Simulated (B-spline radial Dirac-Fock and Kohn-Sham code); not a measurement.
# Magnetic form factor of the 4d shell of Rn⁴⁸⁺

System: radon as Rn⁴⁸⁺, 1s2 2s2 2p6 3s2 3p6 3d10 4s2 4p6 4d2.

Input of the calculation (task.json; shells as n, l, electrons):

```json
{"items": [{
  "Z": 86,
  "q": 48,
  "cfg": [[1, 0, 2], [2, 0, 2], [2, 1, 6], [3, 0, 2], [3, 1, 6], [3, 2, 10], [4, 0, 2], [4, 1, 6], [4, 2, 2]],
  "A": 222,
  "rrms": 5.6915,
  "do": ["scatter"],
  "s": [0.0, 0.05, 0.1, 0.15, 0.2, 0.25, 0.3, 0.35, 0.4, 0.45, 0.5, 0.6, 0.7, 0.8, 0.9, 1.0, 1.1, 1.2, 1.4, 1.6, 1.8, 2.0, 2.5, 3.0, 3.5, 4.0, 5.0, 6.0],
  "pz": [0, 0.1, 0.2, 0.3, 0.4, 0.5, 0.6, 0.8, 1.0, 1.2, 1.4, 1.6, 1.8, 2.0, 2.5, 3.0, 4.0, 5.0, 7.0, 10.0, 15.0, 20.0, 30.0, 40.0, 60.0, 100.0],
  "hv_scatter": [2000, 5000, 10000, 20000, 50000, 200000, 500000, 1000000]
}]}
```

Command: `python xray_run.py task.json out`

These are calculated numbers from an atomic code on a B-spline grid; the model is configuration-average Dirac-Fock orbitals. ⟨j_K⟩ is the integral of the 4d radial density with the spherical Bessel function j_K(4πsr), s = sin θ/λ.

```
s (Å⁻¹)    ⟨j0⟩    ⟨j2⟩    ⟨j4⟩
      0  1.0000  0.0000  0.0000
   0.05  0.9976  0.0009  0.0000
    0.1  0.9905  0.0038  0.0000
   0.15  0.9788  0.0084  0.0000
    0.2  0.9626  0.0149  0.0001
   0.25  0.9421  0.0229  0.0002
    0.3  0.9175  0.0325  0.0004
   0.35  0.8892  0.0433  0.0007
    0.4  0.8575  0.0554  0.0012
   0.45  0.8228  0.0683  0.0019
    0.5  0.7854  0.0820  0.0028
    0.6  0.7044  0.1107  0.0054
    0.7  0.6178  0.1395  0.0095
    0.8  0.5293  0.1667  0.0150
    0.9  0.4420  0.1908  0.0222
      1  0.3587  0.2106  0.0309
    1.1  0.2819  0.2251  0.0410
    1.2  0.2132  0.2337  0.0521
    1.4  0.1044  0.2336  0.0759
    1.6  0.0350  0.2129  0.0984
```

Radial moments of the shell: ⟨r²⟩ = 0.1290, ⟨r⁴⟩ = 0.02422, ⟨r⁶⟩ = 0.005937 in powers of bohr.
